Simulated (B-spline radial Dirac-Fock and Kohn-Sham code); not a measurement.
## X-ray scattering factor of Np¹⁵⁺

System: neptunium as Np¹⁵⁺ in the configuration [Xe] 4f14 5d10.

Input file task.json (cfg lists n, l and occupation; rrms is the nuclear radius in fm):

```json
{"items": [{
  "Z": 93,
  "q": 15,
  "cfg": [[1, 0, 2], [2, 0, 2], [2, 1, 6], [3, 0, 2], [3, 1, 6], [3, 2, 10], [4, 0, 2], [4, 1, 6], [4, 2, 10], [4, 3, 14], [5, 0, 2], [5, 1, 6], [5, 2, 10]],
  "A": 237,
  "rrms": 5.7436,
  "do": ["scatter"],
  "s": [0.0, 0.08, 0.1, 0.12, 0.14, 0.17, 0.2, 0.25, 0.3, 0.36, 0.43, 0.52, 0.62, 0.75, 0.91, 1.09, 1.32, 1.59, 1.91, 2.31, 2.78, 3.35, 4.04],
  "pz": [0, 0.1, 0.15, 0.21, 0.31, 0.46, 0.68, 0.99, 1.5, 2.1, 3.1, 4.6, 6.7, 9.8, 14.0, 21.0, 31.0, 45.0, 66.0, 97.0, 140.0],
  "hv_scatter": [1000, 8047.8, 10000, 17479.3, 30000, 200000, 500000, 1000000]
}]}
```

Launch: `python xray_run.py task.json out`

These are calculated numbers from a B-spline atomic structure program; the model is Dirac-Fock orbitals of the configuration average with a finite nucleus. f₀ is the Fourier transform of the spherical electron density, S the Waller-Hartree incoherent function, and s = sin θ/λ. The electron scattering factor follows from the Mott-Bethe formula f_e = 0.023934 Å⁻¹·(Z − f₀)/s².

| s (Å⁻¹) | f₀ | S | f_e (Å) |
| --- | --- | --- | --- |
| 0 | 78.000 | 0.000 | – |
| 0.08 | 77.218 | 0.653 | 59.021 |
| 0.1 | 76.785 | 1.007 | 38.810 |
| 0.12 | 76.263 | 1.429 | 27.819 |
| 0.14 | 75.655 | 1.911 | 21.180 |
| 0.17 | 74.594 | 2.733 | 15.243 |
| 0.2 | 73.369 | 3.651 | 11.746 |
| 0.25 | 71.017 | 5.330 | 8.418 |
| 0.3 | 68.361 | 7.112 | 6.552 |
| 0.36 | 64.917 | 9.284 | 5.186 |
| 0.43 | 60.749 | 11.779 | 4.175 |
| 0.52 | 55.490 | 14.883 | 3.320 |
| 0.62 | 50.130 | 18.220 | 2.669 |
| 0.75 | 44.218 | 22.399 | 2.076 |
| 0.91 | 38.492 | 27.141 | 1.575 |
| 1.09 | 33.475 | 31.709 | 1.199 |
| 1.32 | 28.275 | 36.404 | 0.889 |
| 1.59 | 23.292 | 40.871 | 0.660 |
| 1.91 | 18.920 | 45.415 | 0.486 |
| 2.31 | 15.555 | 50.357 | 0.347 |
| 2.78 | 13.287 | 55.195 | 0.247 |
| 3.35 | 11.207 | 59.611 | 0.174 |
| 4.04 | 8.887 | 63.305 | 0.123 |

f₀ starts at the number of electrons, 78, and has fallen to half at s ≈ 0.90 Å⁻¹. The sum of ⟨r²⟩ over the electrons is 16.76 bohr². For an ion f_e diverges as s goes to zero, because of the net charge.
